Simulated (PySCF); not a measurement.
Dipole moment of molecules with a metal or metalloid centre, at PBE and at CAM-B3LYP.

Values in D, from PySCF. Where two bases are given, the first is that of PBE. CAM-B3LYP is a level with its own limits.

| system | basis | PBE | CAM-B3LYP | PBE − CAM-B3LYP |
|---|---|---|---|---|
| Pb(Cl)2 singlet | def2-TZVP | 4.32 | 4.77 | -0.45 |
| Si(Me)3(Vi) singlet | def2-SVP | 0.15 | 0.09 | 0.05 |
| boron oxyfluoride singlet | def2-TZVP | 2.05 | 2.16 | -0.12 |
| Mg(SMe)(SeH) singlet | def2-TZVP | 1.42 | 1.45 | -0.03 |
| Si(H)(Cl)(NH2)2 singlet | def2-TZVP | 2.24 | 2.24 | 0.00 |
| Sn(F)3(Br) singlet | def2-TZVP | 2.11 | 2.29 | -0.18 |
| OB(O)CC[Si](O)(O)O singlet | def2-SVP | 0.88 | 0.94 | -0.06 |
| Sc(Cl)3 singlet | def2-TZVP | 0.01 | 0.01 | 0.00 |
| Zn(Et)2 singlet | def2-TZVP | 0.43 | 0.70 | -0.27 |
| Rh(Cp)(CO)2 singlet | def2-TZVP | 3.34 | 3.06 | 0.28 |
| dimethyl selenide singlet | def2-TZVP | 1.47 | 1.50 | -0.03 |
| Si(Cl)2(OH)(SiH3) singlet | def2-TZVP | 0.90 | 0.91 | -0.01 |
| Mg(I)2 singlet | def2-TZVP | 0.03 | 0.03 | 0.00 |
| Bi(SiH3)(TeH)2 singlet | def2-TZVP | 1.66 | 1.91 | -0.25 |
| C[SiH](C)CB(O)O singlet | def2-SVP | 0.81 | 0.94 | -0.12 |
| Sn(H)2(Br)(Et) singlet | def2-TZVP | 2.93 | 3.09 | -0.16 |
| [CH3][Al]([CH3])/[CH]=[CH]/[Ge]([Cl])([Cl])[Cl] singlet | def2-SVP | 4.17 | 4.14 | 0.03 |
| In(Me)(Vi)(OEt) singlet | def2-SVP | 1.71 | 1.99 | -0.28 |
| Ge(F)2(Cl)(NH2) singlet | def2-TZVP | 2.99 | 3.10 | -0.11 |
| C[SiH](C)/C=C/[SiH](F)F singlet | def2-SVP | 2.55 | 2.74 | -0.19 |
| Sn(CF3)2(Cl)2 singlet | def2-TZVP | 0.84 | 0.49 | 0.35 |
| C[Si](O)(O)[S][GeH3] singlet | def2-TZVP | 1.21 | 1.37 | -0.16 |
| Be(tBu)(OMe) singlet | def2-SVP | 1.90 | 1.89 | 0.01 |
| Se(Me)(OMe) singlet | def2-TZVP | 1.72 | 1.85 | -0.14 |

The mean difference from CAM-B3LYP is -0.08 D (median -0.08) and the mean absolute one 0.14 D (median 0.12); PBE lies above in 6 and below in 18 of 24 cases. It is closest for Sc(Cl)3 singlet (0.00), Si(H)(Cl)(NH2)2 singlet (0.00), Mg(I)2 singlet (0.00) and furthest off for Pb(Cl)2 singlet (-0.45), Sn(CF3)2(Cl)2 singlet (0.35), Rh(Cp)(CO)2 singlet (0.28).
